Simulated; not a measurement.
Reactions of CH$_{4}$F$_{2}$OSi, SMILES `FCO[SiH2]F`.

Gas-phase electronic energies from the program, PBE0-D4/def2-TZVP geometries. CCSD(T)/CBS adds triple-zeta CCSD(T) − MP2 to the extrapolated MP2 energy (def2 sets, frozen cores). This one scheme is used for every species. DFT in def2-TZVPP. B3LYP here is the variant with VWN-RPA as its local correlation; programs differ in this. Elements past krypton have def2 core potentials. For In, Se, Sn outer-core shells are correlated without core-valence functions, which leaves a few kJ/mol of doubt a bond. Scalar relativity is left out up to krypton. Each species was taken in one conformer, which may not be the lowest.

```csv
reaction,MP2/CBS(def2) (kJ/mol),B3LYP-D4 (kJ/mol),PBE-D4 (kJ/mol),r2SCAN-D4 (kJ/mol),CCSD(T)/CBS(def2) (kJ/mol)
`FCO[SiH2]F` + `CC(O)F` → `CC(F)OCF` + `O[SiH2]F`,-16,-12,-13,-15,-16
`FCO[SiH2]F` + `O=C=N[SiH2]Cl` → `FCO[SiH3]` + `O=C=N[SiH](F)Cl`,4,2,1,1,3
`FCO[SiH2]F` + H₂O → `OCO[SiH2]F` + H–F,-5,3,0,3,-2
`FCO[SiH2]F` + `[CH3][In]([F])[SeH]` → `FCO[SiH2][SeH]` + `[CH3][In]([F])[F]`,134,129,115,128,132
`FCO[SiH2]F` + `CC[BH][SnH3]` → `F[SiH2][BH][SnH3]` + `CCOCF`,203,184,170,184,189
`FCO[SiH2]F` + `BN(C)[SiH2]F` → `CN([SiH2]F)[SiH2]F` + `BOCF`,33,32,30,34,32
`FCO[SiH2]F` + `CNP` → `F[SiH2]NP` + `COCF`,33,30,26,29,30
`FCO[SiH2]F` + `C[CH2][AlH2]` → `F[SiH2][CH2][AlH2]` + `COCF`,110,104,93,100,105
`FCO[SiH2]F` + `CO[SiH](O)F` → `CO[SiH](F)O[SiH2]F` + `OCF`,-24,-27,-24,-24,-25
`FCO[SiH2]F` + `O[SiH](F)F` → `F[SiH2]O[SiH](F)F` + `OCF`,-23,-24,-21,-22,-24
```

Largest T1 diagnostic: 0.016, for `[CH3][In]([F])[F]`.

Wall times of runs on species here (2 to 13 atoms): PBE-D4/def2-TZVPP single point (29 runs), 0.2 to 13 s each on 2 to 4 threads, plus one NVIDIA H100 GPU for 2 of the runs; PBE0-D4/def2-TZVP vibrational analysis (23 runs), 0.8 s to 3.9 min each on 2 to 4 threads. They ran on various AMD EPYC, Arm Neoverse and Intel Xeon processors (where recorded). Some hosts and some GPUs were shared with other jobs. The program was a development build.
